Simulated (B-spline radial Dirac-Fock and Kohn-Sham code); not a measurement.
## Ionisation of each subshell: Am⁸²⁺

System: the Am⁸²⁺ ion, configuration [Ne] 3s2 3p1; nuclear rms radius 5.9048 fm (A = 243).

Input file task.json (cfg lists n, l and occupation; rrms is the nuclear radius in fm):

```json
{"items": [{
  "Z": 95,
  "q": 82,
  "cfg": [[1, 0, 2], [2, 0, 2], [2, 1, 6], [3, 0, 2], [3, 1, 1]],
  "A": 243,
  "rrms": 5.9048,
  "do": ["binding"]
}]}
```

Command: `python xray_run.py task.json out`

Level of theory: multi-electron Dirac-Fock with separately optimised hole states, Breit and Lamb-shift corrections added in first order; a radial B-spline solver. Correlation energy is missing from these numbers. Energies are counted from the vacuum level.

All terms are in eV, carry their sign (relaxation lowers the binding energy) and add up to the binding energy; ⟨r⟩ is the mean radius of the orbital in the initial state.

| subshell | −ε (Koopmans) | relaxation | Gaunt | retardation | self-energy | vacuum polarisation | binding energy | ⟨r⟩ (bohr) |
| --- | --- | --- | --- | --- | --- | --- | --- | --- |
| K (1s) | 134184.7 | -33.81 | -571.55 | 50.38 | -390.79 | 102.16 | 133341.1 | 0.013 |
| L1 (2s) | 31836.3 | -5.35 | -68.82 | 4.89 | -67.30 | 16.97 | 31716.7 | 0.053 |
| L2 (2p1/2) | 31074.0 | -8.45 | -116.09 | 9.00 | -7.71 | 2.33 | 30953.1 | 0.043 |
| L3 (2p3/2) | 26456.6 | -5.31 | -69.30 | 16.81 | -7.00 | -0.41 | 26391.4 | 0.053 |
| M1 (3s) | 12866.3 | -0.45 | -18.42 | 2.04 | -18.36 | 4.61 | 12835.8 | 0.131 |
| M2,3 (3p) | 11790.0 | -0.43 | -21.84 | 4.64 | -2.65 | 0.18 | 11769.9 | 0.137 |

For the deepest level, K (1s), the Breit terms make up -0.391 % of the binding energy, QED -0.216 % and orbital relaxation -0.025 %.

Going to the tabulated ground configuration of the next ion removes an electron from M2,3 (3p), computed at 11769.9 eV. NIST lists 12600 ± 170 eV as the ionisation energy of this species (theoretical), +830.12 eV from the computed value. Where a p, d or f shell is open in either ion the computed value averages over both j values and all terms, while the table refers to the lowest levels; that difference holds spin-orbit splitting (largest in heavy or highly charged ions), term energies where several electrons share open shells, and correlation, and it can reach 10 % or more.
